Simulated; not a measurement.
Bond length: PBE against PBE0 for 6 species with O–H bonds (Å; each level at its own relaxed geometries; where no basis is named, def2-TZVP; DFT functionals carry a dispersion term only where D3 is named).

```tsv
species	quantity	PBE	PBE0	PBE − PBE0
Al2(mu-OH)2H4, singlet	mean O–H bond	0.969	0.957	+0.011
Si(Me)3(OH) (SMILES C[Si](C)(C)O), singlet	mean O–H bond	0.969	0.957	+0.011
Al(OH)3 (SMILES [OH][Al]([OH])[OH]), singlet	mean O–H bond	0.967	0.956	+0.012
[GeH3O3]+, singlet	mean O–H bond	0.981	0.968	+0.013
SiCl(OH)3, singlet	mean O–H bond	0.970	0.958	+0.011
[H7OSi2]+ (SMILES [SiH3][OH+][SiH3]), singlet	mean O–H bond	0.978	0.968	+0.010
```

Over these rows PBE lies above PBE0 in 6 and below it in 0. Mean signed difference +0.011 Å (median +0.011), mean absolute 0.011 Å. Range: +0.010 ([H7OSi2]+ (SMILES [SiH3][OH+][SiH3]), singlet) to +0.013 ([GeH3O3]+, singlet); nearest: [H7OSi2]+ (SMILES [SiH3][OH+][SiH3]), singlet.

PBE0 is itself an approximate functional, so these are differences between two approximations. How the rows were picked: each rests on the lowest structure that PBE0 found for a species, here main-group singlets alone whose bonds of this kind lie within 0.06 Å of each other, and only if it has the bonds drawn (isomer and cluster sets apart). 16 such values of this class stand on points that pass the checks (modes over 15 cm⁻¹, clear bonding, no singlet with degenerate open orbitals and, where defined, T1 under 0.022 for singlets or 0.03 for open shells and <S²> within 0.1 of the pure value); species with a large T1 in CCSD(T) are not taken. For 14 of them PBE reaches like points (same bonds, angles within 12°, torsions within 30°, angle sums at three-coordinate atoms within 8°) that pass too; the other 2 are left out, so the spread may be understated. These 6, one a species, are a random draw from those not tabulated elsewhere. Differences are taken before rounding.
